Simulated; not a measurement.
Geometry optimisation, RKS PBE0-D4/6-31G*.

input.yaml

```yaml
crystal:
  periodic: [false, false, false]
  atoms:
    - { symbol: B, position_ang: [-0.041301, -0.32814, -0.352102] }
    - { symbol: H, position_ang: [0.158865, -0.050095, 2.020252] }
    - { symbol: H, position_ang: [0.870535, 0.409737, -0.602533] }
    - { symbol: F, position_ang: [-1.263211, 0.192482, -0.21326] }
    - { symbol: O, position_ang: [0.141836, -1.680544, -0.206763] }
    - { symbol: Al, position_ang: [-0.815316, -3.097432, -0.423269] }
    - { symbol: H, position_ang: [-0.326245, -4.371313, 0.376291] }
    - { symbol: H, position_ang: [-2.037794, -3.06588, -1.425387] }
    - { symbol: H, position_ang: [0.361331, -0.679415, 1.764472] }
basis:
  gaussian: { orbitals: "6-31G*" }
hamiltonian:
  xc: pbe0
  dispersion: d4
relax:
  f_tol: 0.03
  max_steps: 50
output:
  orbitals: {}
```

Launched with:

```bash
$ dft run input.yaml --threads 1 --pin off --max-ram 2048MiB --backend cpu --events-out ev --progress --plain --runs-dir out
```

Q: Where does it end, and by what steps?

A: It did not converge within its limit. The force dipped under the threshold on the way, but the program's further checks kept it going. After 49 steps the energy has fallen by 0.257 eV; H9 moved furthest, 1.36 Å.

| step | energy less start (eV) | largest force component (eV/Å) | accepted |
| --- | --- | --- | --- |
| 0 | 0.0000 | 1.290 | yes |
| 2 | -0.1902 | 0.296 | yes |
| 4 | -0.2072 | 0.040 | yes |
| 6 | -0.2088 | 0.064 | yes |
| 8 | -0.2111 | 0.099 | yes |
| 10 | -0.2093 | 0.297 | no |
| 12 | -0.2144 | 0.105 | yes |
| 14 | -0.2170 | 0.133 | yes |
| 16 | -0.2102 | 0.492 | no |
| 18 | -0.2193 | 0.389 | no |
| 20 | -0.2237 | 0.190 | yes |
| 22 | -0.2270 | 0.335 | no |
| 24 | -0.2329 | 0.167 | yes |
| 26 | -0.2353 | 0.099 | yes |
| 28 | -0.2398 | 0.121 | yes |
| 30 | -0.2417 | 0.072 | yes |
| 32 | -0.2444 | 0.113 | yes |
| 34 | -0.2458 | 0.059 | yes |
| 36 | -0.2486 | 0.065 | yes |
| 38 | -0.2496 | 0.124 | yes |
| 40 | -0.2514 | 0.113 | yes |
| 42 | -0.2522 | 0.104 | yes |
| 44 | -0.2495 | 0.225 | no |
| 46 | -0.2548 | 0.024 | yes |
| 48 | -0.2554 | 0.244 | no |
| 49 | -0.2568 | 0.118 | yes |

```xyz
9
Properties=species:S:1:pos:R:3
B 0.040 -0.195 -0.837
H -0.164 -0.450 2.424
H 0.688 0.286 -1.722
F -0.367 0.609 0.154
O -0.282 -1.486 -0.810
Al -0.802 -3.081 -0.511
H 0.168 -4.009 0.332
H -2.186 -3.523 -1.150
H -0.046 -0.822 3.058
```

The run took 3.2 min on 1 thread of Intel(R) Xeon(R) Platinum 8259CL CPU @ 2.50GHz (Skylake/Cascade Lake), on a shared host, peak memory 0.18 GiB.
